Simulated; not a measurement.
At3+, configuration [Hg] 6p2. Method: scalar-relativistic Kohn-Sham, exchange-only LDA, spin-unpolarised, spherical densities, finite nucleus; Fermi nuclear charge, rms radius 5.5391 fm; computed with a radial shooting solver on a logarithmic mesh with Libxc functionals.

Normalised radial functions P(r) = r R(r), r in bohr:

r,5d,6s
0.0005923,0.0000,0.0310
0.0007963,0.0000,0.0384
0.001079,0.0000,0.0473
0.001451,0.0000,0.0575
0.001951,0.0001,0.0688
0.002644,0.0002,0.0810
0.003555,0.0004,0.0921
0.004779,0.0010,0.1005
0.006425,0.0021,0.1028
0.008708,0.0046,0.0937
0.01171,0.0098,0.0685
0.01574,0.0204,0.0230
0.02133,0.0419,-0.0432
0.02868,0.0803,-0.1125
0.03856,0.1440,-0.1554
0.05226,0.2381,-0.1282
0.07026,0.3390,-0.0092
0.09447,0.3921,0.1527
0.127,0.3068,0.2202
0.1721,0.0141,0.0614
0.2314,-0.3726,-0.2208
0.3111,-0.5695,-0.2938
0.4217,-0.2995,0.0404
0.5669,0.3395,0.4274
0.7622,0.9221,0.3503
1.033,1.0698,-0.2378
1.389,0.7962,-0.7739
1.867,0.4078,-0.8494
2.511,0.1391,-0.5433
3.402,0.0271,-0.1999
4.574,0.0028,-0.0404
6.15,0.0001,-0.0037

5d: eigenvalue -68.017 eV, 2 radial nodes at r = 0.174, 0.490 bohr, <r> = 1.12 bohr, 90 % of the charge inside 1.65 bohr. 6s: eigenvalue -46.186 eV, 5 radial nodes at r = 0.0176, 0.0715, 0.184, 0.411, 0.928 bohr, <r> = 1.85 bohr, 90 % of the charge inside 2.64 bohr.

Timing: the calculation behind this took 1.7 s of wall time on one thread (processor not recorded).
